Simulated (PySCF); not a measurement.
Isomers of C3H14N2OSi3. Computed with PBE0-D3(BJ)/def2-SVP geometry optimisation, gas phase in PySCF 2.14.0. Energies are electronic, without zero-point or thermal terms, for one conformer each. No frequencies were run at this level. Point groups hold within 0.08 Å.

Problem. Order them by energy at this level, lowest first, and give relative energies in kcal/mol.
A. `[SiH3:1][O:2][SiH2:3][CH2:4][SiH:5]1[NH:6][CH2:7][CH2:8][NH:9]1` with Si1–O2–Si3–C4 -7°, O2–Si3–C4–Si5 -65°, Si3–C4–Si5–N6 148°, C4–Si5–N6–C7 -140°, Si5–N6–C7–C8 35°, N6–C7–C8–N9 -33°, C7–C8–N9–Si5 18°
B. `[CH3:1]/[CH:2]=[CH:3]\[O:4][SiH2:5][N:6]([SiH3:7])[SiH2:8][NH2:9]` with C2–C3–O4–Si5 -167°, C3–O4–Si5–N6 -155°, O4–Si5–N6–Si7 0°, Si5–N6–Si8–N9 -116°, N6–Si8–N9–H 63° and -88°

Solution. A (0.0), B (17.3).

As drawn, the lower has an Si–C bond, which the higher lacks; the higher has a C=C bond outside aromatic rings, which the lower lacks.

| SMILES | E (Eh) | E rel (kcal/mol) | dipole (D) | point group | A, B, C (MHz) |
| --- | --- | --- | --- | --- | --- |
| [SiH3]O[SiH2]C[SiH]1NCCN1 | -1174.88063 | 0.0 | 2.68 | C1 | 1459, 742.1, 548.1 |
| C/C=C\O[SiH2]N([SiH3])[SiH2]N | -1174.85307 | 17.3 | 1.45 | C1 | 2121, 453.7, 400.0 |

Run times: of two timed runs behind this (PBE0-D3(BJ)/def2-SVP geometry optimisation; inputs of 23 atoms), the shorter took 13 min of wall time and the longer 15 min, on one thread (processor not recorded).
